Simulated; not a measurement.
All-electron atom: Rn V in [Hg] 6p2 (the NIST ground configuration). All-electron calculation, scalar-relativistic Kohn-Sham, PBEsol, spin-polarised, spherical densities, finite nucleus; open shells are filled with parallel spins first (spin-orbit coupling, left out, can overturn this in heavy ions); Fermi nuclear charge, rms radius 5.6915 fm. Program: a radial shooting solver on a logarithmic mesh with Libxc functionals.

Radial electron density D(r) = 4 pi r^2 rho(r):

| r (bohr) | D(r) (e/bohr) | spin D(r) |
|---|---|---|
| 0.002224 | 43.85 | -0.000155 |
| 0.00299 | 60.83 | -0.000132 |
| 0.004019 | 80.59 | 0.0000399 |
| 0.005404 | 100.5 | 0.000589 |
| 0.007265 | 116.0 | 0.00200 |
| 0.009768 | 121.8 | 0.00517 |
| 0.01313 | 116.6 | 0.0114 |
| 0.01766 | 108.2 | 0.0216 |
| 0.02374 | 113.1 | 0.0340 |
| 0.03192 | 139.0 | 0.0399 |
| 0.04291 | 164.0 | 0.0267 |
| 0.05769 | 155.2 | -0.000604 |
| 0.07757 | 131.2 | 0.00359 |
| 0.1043 | 143.5 | 0.0576 |
| 0.1402 | 154.1 | 0.0543 |
| 0.1885 | 109.8 | -0.00322 |
| 0.2534 | 94.21 | 0.0954 |
| 0.3407 | 107.8 | 0.0982 |
| 0.4581 | 69.80 | 0.00503 |
| 0.6159 | 36.23 | 0.295 |
| 0.8281 | 28.81 | 0.170 |
| 1.113 | 17.45 | 0.00187 |
| 1.497 | 7.784 | 0.928 |
| 2.012 | 3.365 | 1.40 |
| 2.706 | 0.9844 | 0.652 |
| 3.638 | 0.1229 | 0.101 |
| 4.891 | 0.004728 | 0.00437 |

D(r) has 4 maxima, at r = 0.00977, 0.0465, 0.129, 0.327 bohr, and minima at 0.0191, 0.0827, 0.232 bohr, inside which lie 1.85, 10.95, 30.06 electrons.

Run time: the calculation behind this took 0.28 s (wall time) on one thread (processor not recorded).
